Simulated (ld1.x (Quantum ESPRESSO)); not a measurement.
**Bk (Z = 97): one change to a TM potential, before and after**

Bk, norm-conserving Troullier–Martins (Kleinman–Bylander form), made with ld1.x (Quantum ESPRESSO) 7.5 (LDA (PZ), scalar-relativistic). Core [Rn] 5f8, reference 6d1 7s1.5 7p0 (charge +0.5). Waves: 7p (bound, empty): rc 3.50 bohr; 6d (bound): rc 3.90 bohr; 7s (bound): rc 2.80 bohr. Local part: the s channel. Core correction: none.

Change: core correction a·sin(br)/r model core inside 1.38 bohr.

Cutoffs: the cutoffs (Ry, on a coarse ladder) from which the occupation-weighted sum of valence levels, in a spherical-Bessel basis at the reference potential, stays within 10 and 1 mRy of its value at 400 Ry; they do not see the model core or the augmentation charge, which bear on the density cutoff. Errors are all-electron minus pseudo energies relative to the spin-unpolarised reference configuration. Spin-polarised tests are left out, since the open f shell is frozen unpolarised in the core.

**Question.** Predict the effect on cutoff, ghosts and configuration errors.

**Answer.** The potential gets neither clearly harder nor softer (10 Ry and 15 Ry → 10 Ry and 15 Ry); of the 7 tests that both files solve, the error grows in 1 and shrinks in 5 by more than 15 % and 0.3 meV (median size 50.7 → 27.6 meV); neither file shows a bound ghost. A model core, the more so a compact one, raises the density cutoff, which this test does not measure.

```tsv
quantity	base	changed
cutoff, loose	10 Ry	10 Ry
cutoff, tight	15 Ry	15 Ry
bound ghosts	none	none
error for 6d1 7s2 7p0, meV [ΔE -3.06 eV]	+6.3	-0.4
error for 6d1 7s1 7p0, meV [ΔE 4.44 eV]	+5.1	-7.1
error for 6d1 7s0 7p0, meV [ΔE 17.78 eV]	+120	-88
error for 6d0 7s2 7p1, meV [ΔE -1.69 eV]	+101	-52
error for 6d1 7s1 7p1, meV [ΔE 0.70 eV]	+4.6	-4.4
error for 6d1 7s0 7p1, meV [ΔE 9.18 eV]	+51	-38
error for 6d2 7s0 7p0, meV [ΔE 6.83 eV]	+75	-28
s: phases at 4.24 bohr within 0.05 rad from the reference energy up to (Ry; the scan ends near 5)	0.7	0.7
p: phases at 4.24 bohr within 0.05 rad from the reference energy up to (Ry; the scan ends near 5)	0.9	0.9
d: phases at 4.24 bohr within 0.05 rad from the reference energy up to (Ry; the scan ends near 5)	0.5	0.5
```

Cost: of two timed runs behind this, the shorter took 8.8 s of wall time and the longer 12 s, on one thread (processor not recorded).
